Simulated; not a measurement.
Correlation energies from several functionals, in hartree. Species: Hg [Hg]; Ba+ [Xe] 6s1; Gd52+ [Ne] 3s2. All-electron calculation, non-relativistic Kohn-Sham, PBE, spin-polarised, spherical densities, point nucleus. Program: a radial shooting solver on a logarithmic mesh with Libxc functionals. Every spin shell is full or empty, so the densities are truly spherical. Functionals are evaluated on that one density, not self-consistently.

\begin{tabular}{lrrr}
functional & Hg & Ba+ & Gd52+ \\ \hline
PW92 & -8.3220 & -5.3203 & -1.5829 \\
VWN5 & -8.3557 & -5.3430 & -1.5876 \\
Wigner & -4.3261 & -2.9144 & -0.66849 \\
Chachiyo & -8.2303 & -5.2529 & -1.5744 \\
PBE & -4.9026 & -2.9866 & -0.50876 \\
PBEsol & -5.4878 & -3.3757 & -0.61671 \\
LYP & -4.3443 & -2.8078 & -0.61388 \\
PW91 & -5.2576 & -3.2262 & -0.64007 \\
AM05 & -7.8407 & -4.9644 & -1.4309 \\
TPSS & -4.9011 & -2.9867 & -0.51405 \\
revTPSS & -4.9440 & -3.0214 & -0.52038 \\
SCAN & -4.9442 & -2.9877 & -0.53258 \\
B95 & -6.0735 & -3.6661 & -0.86881 \\
Tao-Mo & -4.7931 & -2.8890 & -0.47184 \\
\end{tabular}

Timing: 3 timed runs behind this took 0.11 to 0.33 s of wall time each, on one thread (processor not recorded).
